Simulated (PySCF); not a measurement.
Structure problem from calculated spectra and properties.

Elements present: C, H and Si. Monoisotopic mass: 100.0708 u.

* NMR, other nuclei: isotropic shieldings of nuclei other than C and H, by class: 374 (1 Si) ppm [GIAO CAM-B3LYP/pcSseg-1]
* 13C NMR: chemical shifts (computed TMS as zero) by class: 147.0 (1 C), 145.4 (1 C), 21.2 (1 C), 20.3 (1 C), 16.5 (1 C) ppm [GIAO CAM-B3LYP/pcSseg-1]
* UV, first state: lowest singlet excitation: 6.71 eV (185 nm, f = 0.010) [TDDFT CAM-B3LYP/def2-SVPD]
* Dipole: 0.68 D [CAM-B3LYP/def2-SVPD]
* Triplet: lowest triplet excitation (Tamm–Dancoff): 4.21 eV [TDA CAM-B3LYP/def2-SVPD]
* Rotational structure: rotational constants A, B, C: 9.525, 0.992, 0.953 GHz [PBE0-D3(BJ)/def2-SVP]
* Polarisability: 90.9 au [CAM-B3LYP/def2-SVPD]
* XPS: Si2p3/2 106.2, C1s 289.9, C1s 290.0, C1s 290.3, C1s 290.5, C1s 290.6, Si1s 1846.0 eV [ΔSCF SCAN, pcX-2 on the ionised atom, pcseg-1 elsewhere, spin-free X2C, 2p3/2 from a spin–orbit splitting computed afterwards within the 2p shell]
* UV, strongest line: among the 10 lowest singlet transitions: S2 at 7.11 eV (174 nm, f = 0.494) [TDDFT CAM-B3LYP/def2-SVPD]
* Valence photoelectron: vertical ionisation energy: 9.80 eV [ΔSCF CAM-B3LYP/def2-SVPD]

Gas-phase values; electronic properties from PySCF, density fitting. Levels stand in brackets. Isolated species at its PBE0-D3(BJ)/def2-SVP geometry (one conformer only). NMR classes are plain means over equivalent atoms (diastereotopic ones count apart unless rotation or inversion swaps them), as if these changed places fast.

Task: Which formula fits the mass and the elements?

Result: C5H12Si (calculated 100.0708). No other formula that holds each of these elements comes within 0.0003 u with a fitting electron parity and a possible valence count.

Task: What is the compound? Reason from the data.

Result: Numbering: `[CH2:1]=[CH:2][SiH2:3][CH2:4][CH2:5][CH3:6]`. Its formula, C5H12Si, gives 1 degree of unsaturation: 0 rings and 1 π bond in the structure found. 5 carbons fall into 5 classes; from least to most shielded: terminal =CH2 carbon [C1] (147.0 ppm), alkene CH carbon [C2] (145.4 ppm), chain CH2 carbon [C5] (21.2 ppm), methyl carbon [C6] (20.3 ppm), sp3 carbon bound to silicon [C4] (16.5 ppm). The other shieldings belong to: 374 ppm, SiH2 silicon [Si3]. The core levels belong to: Si2p3/2 106.2 eV, SiH2 silicon [Si3]; C1s 289.9 eV, sp3 carbon bound to silicon [C4]; C1s 290.0 eV, alkene CH carbon [C2]; C1s 290.3 eV, terminal =CH2 carbon [C1]; C1s 290.5 eV, methyl carbon [C6]; C1s 290.6 eV, chain CH2 carbon [C5]; Si1s 1846.0 eV, SiH2 silicon [Si3]. The first electron is taken from the HOMO, whose largest Löwdin shares are 0.30 on the terminal =CH2 carbon, 0.30 on the alkene CH carbon, 0.10 on the sp3 carbon bound to silicon and 0.10 on the SiH2 silicon. The optimised geometry has point group C1 and is an asymmetric top. Structure: `C=C[SiH2]CCC`. Computed isomers that give other values at the same levels: `C=CCCC[SiH3]` (lowest singlet excitation: 7.30 eV (170 nm, f = 0.040)); `C=C[Si](C)(C)C` (core binding energies: Si2p3/2 105.8, C1s 289.7, C1s 289.8 (×3), C1s 290.1, Si1s 1845.6 eV); `CC(C)[C@H]1C[SiH2]1` (lowest singlet excitation: 6.28 eV (197 nm, f = 0.187)). The assignments are read from this structure; whether some other isomer fits the data as well wasn't checked.

Conformer computed: `[CH2:1]=[CH:2][SiH2:3][CH2:4][CH2:5][CH3:6]`: C1–C2–Si3–C4 123°, C2–Si3–C4–C5 179°, Si3–C4–C5–C6 180°.

Timing: 7 timed runs behind this (inputs of 18 atoms) took 20 s to 2.8 min of wall time each (median 89 s), on one thread of various Intel Xeon processors (where recorded). Of these: CAM-B3LYP/pcSseg-1 NMR shielding, 20 s; PBE0-D3(BJ)/def2-SVP geometry optimisation, 34 s; TDDFT CAM-B3LYP/def2-SVPD (3 runs), 89 s to 2.8 min each. This isn't a like-for-like benchmark. Some hosts were shared with other jobs, which can slow a run.
